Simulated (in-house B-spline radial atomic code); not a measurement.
Ionisation energies along the 71-electron series, configuration [Xe] 4f14 5d3, as differences of self-consistent energies. Dirac energy differences include first-order Breit, QED and recoil terms. NIST's values go from ground level to ground level; the uncertainty of those that are theory runs from under 0.1 % in few-electron ions to several per cent in heavy many-electron ones. Computed with a B-spline radial code for spherical atoms: Dirac-Hartree-Fock, average of the configuration, finite nuclei.

For ions that NIST doesn't list, the configuration is carried over from the isoelectronic series.

```
  ion  configuration after  ionisation energy (eV)  IE/(q+1)² (eV)  Breit and QED recoil part (eV)  tabulated value (eV)    tabulated kind  computed minus tabulated (eV)
Pa20+        [Xe] 4f14 5d2                   482.4          1.0938                        -0.18528                   488  tabulated theory                           -5.6
 U21+        [Xe] 4f14 5d2                   519.7          1.0738                        -0.20863                   525  tabulated theory                           -5.3
Np22+        [Xe] 4f14 5d2                   558.2          1.0553                        -0.23345                   565  tabulated theory                           -6.8
Pu23+        [Xe] 4f14 5d2                   597.9          1.0381                        -0.25983                   605  tabulated theory                           -7.1
Am24+        [Xe] 4f14 5d2                   638.8           1.022                        -0.28776                   646  tabulated theory                           -7.2
Cm25+        [Xe] 4f14 5d2                   680.8          1.0071                        -0.31726                   689  tabulated theory                           -8.2
Bk26+        [Xe] 4f14 5d2                   724.0          0.9931                        -0.34842                   733  tabulated theory                           -9.0
Cf27+        [Xe] 4f14 5d2                   768.3            0.98                        -0.38126                   778  tabulated theory                           -9.7
Es28+        [Xe] 4f14 5d2                   813.8         0.96769                         -0.4158                   824  tabulated theory                          -10.2
Fm29+        [Xe] 4f14 5d2                   860.5          0.9561                        -0.45208                   871  tabulated theory                          -10.5
Md30+        [Xe] 4f14 5d2                   908.3         0.94518                        -0.49015                   920  tabulated theory                          -11.7
No31+        [Xe] 4f14 5d2                   957.3         0.93486                        -0.53003                   969  tabulated theory                          -11.7
Lr32+        [Xe] 4f14 5d2                  1007.4         0.92511                        -0.57178                  1020  tabulated theory                          -12.6
Rf33+        [Xe] 4f14 5d2                  1058.7         0.91586                        -0.61542                  1073  tabulated theory                          -14.3
Db34+        [Xe] 4f14 5d2                  1111.2         0.90709                        -0.66098                  1126  tabulated theory                          -14.8
Sg35+        [Xe] 4f14 5d2                  1164.8         0.89876                        -0.70852                  1181  tabulated theory                          -16.2
Bh36+        [Xe] 4f14 5d2                  1219.6         0.89084                        -0.75808                  1237  tabulated theory                          -17.4
Hs37+        [Xe] 4f14 5d2                  1275.5         0.88329                        -0.80968                  1294  tabulated theory                          -18.5
Mt38+        [Xe] 4f14 5d2                  1332.5          0.8761                        -0.86342                  1352  tabulated theory                          -19.5
Ds39+        [Xe] 4f14 5d2                  1390.8         0.86923                        -0.91927                  1412  tabulated theory                          -21.2
Rg40+        [Xe] 4f14 5d2                  1450.2         0.86267                        -0.97727                     -                 -                              -
Cn41+        [Xe] 4f14 5d2                  1510.7          0.8564                         -1.0375                     -                 -                              -
Fl43+        [Xe] 4f14 5d2                  1635.2         0.84464                         -1.1645                     -                 -                              -
Mc44+        [Xe] 4f14 5d2                  1699.2         0.83913                         -1.2314                     -                 -                              -
Lv45+        [Xe] 4f14 5d2                  1764.4         0.83384                         -1.3006                     -                 -                              -
Ts46+        [Xe] 4f14 5d2                  1830.7         0.82875                         -1.3722                     -                 -                              -
Og47+        [Xe] 4f14 5d2                  1898.2         0.82386                         -1.4461                     -                 -                              -
```

Where a p, d or f electron is removed, the computed value is a mean over both j, so part of the spin-orbit splitting enters the gap to the tabulated one, beside averaging over terms, missing correlation and the tabulated value's own uncertainty.

Cost: 54 timed runs behind this took 0.72 to 2.4 s of wall time each (median 1.2 s), on one thread (processor not recorded).
